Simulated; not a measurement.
Removal energies from the mendelevium ion Md4+, [Rn] 5f11, by Delta-SCF beside the eigenvalue of the level emptied. Method: non-relativistic Kohn-Sham, PBE, spin-polarised, spherical densities, point nucleus; computed with a radial shooting solver on a logarithmic mesh with Libxc functionals. Open shells are filled with parallel spins first.

removed from          final configuration  Delta-SCF (eV)  -eigenvalue (eV)
6p                          [Hg] 5f11 6p5          70.322            63.758
5f                              [Rn] 5f10          70.846            61.559
6s            [Xe] 4f14 5d10 5f11 6s1 6p6          88.900            81.837
5d             [Xe] 4f14 5d9 5f11 6s2 6p6          204.96            194.33

Run times: 5 timed runs behind this took 0.54 to 0.55 s of wall time each (median 0.55 s), on one thread (processor not recorded).
